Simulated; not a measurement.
Correlation energies from several functionals, in hartree. Species: Po4+ [Hg]; Mg [Ne] 3s2; Zn+ [Ar] 3d10 4s1; Rf3+ [Rn] 5f14 7s1. All-electron calculation, non-relativistic Kohn-Sham, exchange-only PBE, spin-polarised, spherical densities, point nucleus. Program: a radial shooting solver on a logarithmic mesh with Libxc functionals. Every spin shell is full or empty, so the densities are truly spherical. Functionals are evaluated on that one density, not self-consistently.

| functional | Po4+ | Mg | Zn+ | Rf3+ |
|---|---|---|---|---|
| PW92 | -8.5813 | -0.88652 | -2.6054 | -11.071 |
| VWN5 | -8.6160 | -0.89063 | -2.6180 | -11.115 |
| PZ | -8.5898 | -0.88393 | -2.6005 | -11.086 |
| Chachiyo | -8.4917 | -0.86940 | -2.5654 | -10.963 |
| PBEsol | -5.6376 | -0.48189 | -1.5743 | -7.4135 |
| P86 | -5.6621 | -0.46200 | -1.5586 | -7.4542 |
| PW91 | -5.4120 | -0.44701 | -1.4926 | -7.1298 |
| AM05 | -8.0962 | -0.79693 | -2.4004 | -10.495 |
| TPSS | -5.0390 | -0.41205 | -1.3759 | -6.6589 |
| revTPSS | -5.0777 | -0.42551 | -1.3973 | -6.7031 |
| r2SCAN | -5.0805 | -0.41321 | -1.3981 | -6.7326 |

Cost: 4 timed runs behind this needed 0.12 to 0.34 s of wall time each, on one thread (processor not recorded).
